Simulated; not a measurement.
Question: The mean radii <r> (bohr) of the occupied orbitals of an atom or ion are listed with their occupations. Method: scalar-relativistic Kohn-Sham, SCAN, spin-polarised, spherical densities, finite nucleus; meta-GGA in the generalised Kohn-Sham scheme; Fermi nuclear charge, rms radius of each element as measured or else 0.836 A^(1/3) + 0.57 fm; computed with a radial shooting solver on a logarithmic mesh with Libxc functionals.

orbital  occ.      <r>
1s up       1  0.01181
1s down     1  0.01181
2s up       1  0.04948
2s down     1  0.04948
2p up       3  0.04750
2p down     3  0.04750
3s up       1   0.1280
3s down     1   0.1280
3p up       3   0.1345
3p down     3   0.1345
3d up       5   0.1232
3d down     5   0.1232
4s up       1   0.2747
4s down     1   0.2747
4p up       3   0.2999
4p down     3   0.2999
4d up       5   0.3101
4d down     5   0.3101
4f up       7   0.2996
4f down     7   0.2996
5s up       1   0.5570
5s down     1   0.5565
5p up       3   0.6311
5p down     3   0.6308
5d up       5   0.7261
5d down     5   0.7263
6s up       1    1.229
6s down     1    1.225
6p up       3    1.571
6p down     3    1.553
5f up       7    1.044
5f down     5    1.044
7s up       1    3.225
6d up       1    2.657

Name the element and its charge. Open shells, if any, are filled with parallel spins first.

Answer: Z = 101, mendelevium, charge +1: Md+ in [Rn] 5f12 6d1 7s1. The 1s radius gives Z: for a bare nucleus <r> = (2 gamma + 1)/(2Z) with gamma = sqrt(1 - (Z/c)^2), 0.01164 bohr for Z = 101, and screening makes it slightly larger (0.01181 here). The occupations add up to 100, and the charge is Z minus that.

The run behind this took 0.31 s of wall time on one thread (processor not recorded).
